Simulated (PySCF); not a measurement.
C₅H₅B, singlet, geometry from GFN2-xTB; PBE/6-31G in PySCF.

This input is right and runs as meant.

The PySCF input:
```python
from pyscf import gto, scf, dft

mol = gto.Mole()
mol.atom = '''
    B     0.212109   -0.235336    0.163140
    C    -1.220754   -0.598000   -0.138447
    C    -2.363815   -0.897297   -0.376134
    H    -3.361749   -1.158065   -0.583627
    C     0.714524    1.126198   -0.252304
    C     1.116973    2.212844   -0.583373
    H     1.468518    3.161379   -0.872567
    C     1.175213   -1.242708    0.906438
    H     1.465282   -0.831679    1.873730
    H     2.101442   -1.380530    0.349873
    H     0.733109   -2.220653    1.079813
'''
mol.basis = '6-31g'
mol.charge = 0
mol.spin = 0
mol.verbose = 4
mol.build()

mf = dft.RKS(mol)
mf.xc = 'pbe'
mf.kernel()
```

It converges to -217.92730 Eh.

Edit:
```diff
 mf = dft.RKS(mol)
-mf.xc = 'pbe'
+mf.xc = ',pbe'
 mf.kernel()
```

Predict the outcome of the edited job.

A comma was put ahead of the name, which keeps the correlation part alone. The run ends without an error, but with the wrong result: -187.17386 Eh against -217.92730 Eh for the correct input (30.75 Eh). Signs: functional in use ,pbe in place of pbe.

Edit:
```diff
 mf = dft.RKS(mol)
-mf.xc = 'pbe'
+mf.xc = 'pbe,lyp'
 mf.kernel()
```

What happens when this is run?

The correlation part of another functional was typed. The run ends without an error, but with the wrong result: -217.95352 Eh against -217.92730 Eh for the correct input (-16.45 kcal/mol). Signs: functional in use pbe,lyp in place of pbe.
